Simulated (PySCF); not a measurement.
C₂H₄BrFO.
Numbering: `[OH:1][CH2:2][C@@H:3]([F:4])[Br:5]` (hydrogens: H6 on O1; H7, H8 on C2; H9 on C3)

The calculation used PBE0-D3(BJ)/def2-SVP geometry optimisation, gas phase in PySCF.

(1) What internal coordinates does the optimisation give?

Results:

(1) 
```csv
bond,length (Å)
O1–C2,1.387
C2–C3,1.512
C3–F4,1.361
C3–Br5,1.943
O1–H6,0.965
C2–H7,1.100
C2–H8,1.111
C3–H9,1.100
```

A selection of angles:
```csv
angle,degrees
C2–O1–H6,107.6
O1–C2–C3,113.0
O1–C2–H7,108.5
O1–C2–H8,112.6
C3–C2–H7,109.3
C3–C2–H8,105.9
H7–C2–H8,107.4
C2–C3–F4,108.4
C2–C3–Br5,112.1
C2–C3–H9,112.5
F4–C3–Br5,108.6
F4–C3–H9,109.1
Br5–C3–H9,106.0
```

Torsions: O1–C2–C3–F4 -59° (synclinal); H6–O1–C2–C3 51° (synclinal).

H6 on O1 lies 2.38 Å from F4, 4 bonds away (angle at H 105°; Bondi radii sum to 2.67 Å).

Point group: C1 (no symmetry element, even within 0.4 Å). Whether it is a minimum is left open (no frequencies). One conformer, not necessarily the lowest (H–O1–C2–C3 51°, O1–C2–C3–F4 -59°).

Time: 38 s; peak memory 0.53 GiB. Hardware: one thread, Arm Neoverse N1 (aarch64), shared host with 64 logical CPUs at a one-minute load of 59. That covers the optimisation of the geometry.
